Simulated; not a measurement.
CH₇BN₂. The species carries charge 0 and has multiplicity 1. The bonds changed during the relaxation, so this is another structure than the one it started from.

```csv
atom,x (Å),y (Å),z (Å)
B1,-0.083,0.472,1.150
C2,-0.476,-0.006,-0.288
N3,0.810,0.793,-0.141
N4,-0.231,-1.330,-0.727
H5,0.435,-0.326,1.881
H6,-0.617,1.444,1.606
H7,-1.187,0.568,-0.878
H8,1.627,0.231,-0.330
H9,0.844,1.714,-0.552
H10,-0.570,-1.538,-1.653
H11,-0.551,-2.022,-0.068
```

(1) What are the harmonic wavenumbers in cm⁻¹ at PBE0-D4/def2-TZVP (finite differences of forces, unscaled)? (An estimate is asked.)

(2) Is this a minimum?

(3) Give the ideal-gas thermochemistry at 298.15 K and 1 bar (rigid rotor, harmonic oscillator; point group C1, symmetry number 1).

(4) And at 400, 500, 600, 800 and 1000 K?

(5) Rotational constants (cm⁻¹)?

Answers

(1) Computed: 324, 332, 425, 593, 640, 659, 771, 816, 885, 929, 985, 1012, 1044, 1115, 1184, 1253, 1273, 1407, 1590, 1659, 2540, 2616, 3124, 3551, 3573, 3663, 3670.

(2) Yes, all 27 modes are real.

(3) Zero-point energy 249.0 kJ/mol; H(298) − E = 264.0 kJ/mol; entropy 283.5 J/(mol·K), of which translation 159.5, rotation 99.8, vibration 24.2; G(298) − E = 179.5 kJ/mol.

(4) 
```csv
T (K),H − E (kJ/mol),S (J/mol/K),G − E (kJ/mol)
400,273.8,311.6,149.2
500,285.7,338.0,116.7
600,299.4,362.9,81.7
800,331.0,408.2,4.4
1000,366.7,447.9,-81.2
```

(5) 0.5082, 0.2212, 0.1879.

Wall-clock times of runs on this molecule (11 atoms): PBE0-D4/def2-TZVP relaxation, 27 s; PBE0-D4/def2-TZVP vibrational analysis, 2.4 min. They ran on 2 threads of Arm Neoverse V1. The hosts were shared, so the times are rough. The program was a development build.
